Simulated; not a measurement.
The numbers below are computed, except where a source is named.
All-electron atom: the polonium ion Po28+ in [Kr] 4d10 4f10.

Code: a radial shooting solver on a logarithmic mesh with Libxc functionals. Model: Dirac Kohn-Sham, PBE, spin-unpolarised, spherical densities, finite nucleus; open shells fill j = l - 1/2 first; Fermi nuclear charge, rms radius 5.5628 fm.

Energy parts (Ry):
part                        energy
total                  -43749.6166
kinetic                 51436.0945
electron-nucleus      -107466.4671
Hartree                 13027.3161
exchange-correlation     -746.5601

Orbitals (lengths in bohr, moments of r in powers of bohr):
orbital,occ.,eigenvalue (Ry),<r^4>,small-component weight
1s1/2,2,-6902.401,3.139e-07,1.03e-01
2s1/2,2,-1296.908,0.00004446,2.39e-02
2p1/2,2,-1249.836,0.00002602,2.41e-02
2p3/2,4,-1069.217,0.00004320,2.10e-02
3s1/2,2,-362.0866,0.001586,8.12e-03
3p1/2,2,-340.6887,0.001365,8.07e-03
3p3/2,4,-299.9453,0.001974,7.19e-03
3d3/2,4,-264.8476,0.001280,7.07e-03
3d5/2,6,-256.2301,0.001427,6.84e-03
4s1/2,2,-129.2498,0.03118,2.96e-03
4p1/2,2,-119.8208,0.03195,2.87e-03
4p3/2,4,-109.0813,0.04383,2.56e-03
4d3/2,4,-93.70955,0.04563,2.38e-03
4d5/2,6,-91.61958,0.04973,2.30e-03
4f5/2,6,-71.79286,0.04849,2.01e-03
4f7/2,4,-71.25237,0.05032,1.98e-03

The highest occupied level is 4f7/2 at -969.44 eV. Summed over all electrons, <r^2> = 5.367 bohr^2, which gives a Langevin (diamagnetic) susceptibility term of -4.25 x 10^-6 cm^3/mol. The electron density at the nucleus is 3.211e+06 e/bohr^3. The density falls to 0.001 e/bohr^3 at r = 1.22 bohr. For comparison, the ionisation energy in NIST's Atomic Spectra Database is 990 eV (theoretical). In exact Kohn-Sham theory the highest level is minus the ionisation energy; the functional's error, spin-orbit coupling or QED terms that a run lacks, the filling of open shells and the uncertainty of a tabulated value can all part the two.

Beside tabulated values, note that spin-unpolarised runs miss the spin-polarisation part of the exchange energy of open shells.

Timing: the calculation behind this took 0.13 s (wall time) on one thread (processor not recorded).
